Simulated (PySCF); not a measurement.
The aim was a calculation of H, doublet with HF/def2-SVP in PySCF.

Input for PySCF:
```python
from pyscf import gto, scf

mol = gto.M(
    atom='''
H     0.00000000    0.00000000    0.00000000
''',
    basis='def2-svp',
    spin=3,
    verbose=4,
)

mf = scf.UHF(mol)
mf.kernel()
```

What the program printed (banner, timings and long lists left out):

```
Traceback (most recent call last):
  File "input.py", line 3, in <module>
    mol = gto.M(
          ^^^^^^
  File "site-packages/pyscf/gto/mole.py", line 119, in M
  File "site-packages/pyscf/gto/mole.py", line 2604, in build
  File "site-packages/pyscf/gto/mole.py", line 2390, in nelec
AssertionError
```

### Question
Why isn't this the intended calculation, and what should change?

### Answer
The spin was typed as 3. In PySCF, spin is the number of α electrons minus the number of β electrons (2S), and H has only one electron, so no such state exists: the β count would be negative. The program stops before any SCF cycle: `AssertionError`. Mend: spin=1.
```diff
     basis='def2-svp',
-    spin=3,
+    spin=1,
 )
```
The mended run converges to -0.49928 Eh.
